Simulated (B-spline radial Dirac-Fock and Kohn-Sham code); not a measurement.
**What relativity does to the binding energies of Pu¹⁵⁺**

System: Pu¹⁵⁺ in the configuration 1s2 2s2 2p6 3s2 3p6 3d10 4s2 4p6 4d10 4f14 5s2 5p6 5d10 6s1.

Both columns are ΔSCF binding energies of the configuration average from an atomic code on a B-spline grid: non-relativistic Hartree-Fock with a point nucleus, and Dirac-Fock with a finite nucleus and the Coulomb interaction alone, averaged over the two j levels with weights 2j+1.

```
shell  Hartree-Fock (eV)  Dirac-Fock (eV)  shift (eV)  shift (%)
   1s           105935.8         122859.9   +16924.17     +15.98
   2s            18819.9          23508.7    +4688.88     +24.91
   2p            18203.7          19822.6    +1618.94      +8.89
   3s             5037.9           6248.9    +1211.04     +24.04
   3p             4736.1           5201.8     +465.70      +9.83
   3d             4178.3           4148.5      -29.75      -0.71
   4s             1519.8           1852.8     +333.05     +21.91
   4p             1378.4           1501.2     +122.85      +8.91
   4d             1116.4           1105.2      -11.19      -1.00
   4f              751.1            710.6      -40.49      -5.39
   5p              483.7            512.3      +28.66      +5.93
   5d              376.6            371.9       -4.69      -1.25
   6s              250.7            278.1      +27.35     +10.91
```

Relativity binds 1s, 2s, 2p, 3s, 3p, 4s, 4p, 5p, 6s more strongly, among those listed most of all 2s in relative terms, and 3d, 4d, 4f, 5d more weakly, because the contracted s and p shells screen the nucleus better.

Values without a named source are computed, but for edge energies of neutral atoms, which are taken from tables.
